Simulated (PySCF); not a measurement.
# Working out the ionisation energy of Po⁺

Po⁺ [Xe] 4f14 5d10 6s2 6p3 (4S) → Po²⁺ [Xe] 4f14 5d10 6s2 6p2 (3P). Computed with PySCF 2.14 in def2-SVP with the def2 core potential (60 electrons) (4s4p2d, 26 functions), with scalar relativity through the core potential. Frozen: 5s2 5p6 5d10. Energies in hartree (1 hartree = 27.21139 eV):

```csv
part,Po⁺ (lower),Po²⁺ (upper)
UHF,-236.453704,-235.811681
CCSD correlation,-0.045564,-0.036831
(T),-0.000341,-0.000234
```

What does Hartree-Fock give?

(-235.811681) − (-236.453704) = 0.642023 hartree = 17.470 eV.

What do CCSD and CCSD(T) give?

The CCSD correlation energies differ by 0.008733 hartree = 0.238 eV and the triples by 0.000107 hartree = 0.003 eV, so CCSD gives 17.708 eV and CCSD(T) 17.711 eV.

Reference: 19.3 ± 1.7 eV (semi-empirical (NIST evaluation); NIST Atomic Spectra Database, ionization energies), between the lowest levels; spin-orbit coupling is absent from the calculation.

A double-zeta basis recovers only part of the correlation energy.

What remains against the reference includes basis incompleteness, the frozen core and higher excitations.

Timing: of two of the runs behind this (PySCF), the shorter needed 0.16 s of wall time and the longer 0.17 s, on one thread of Arm Neoverse N1. The hosts were shared, so the times are rough. Work shared with other runs, such as the integrals, isn't counted.
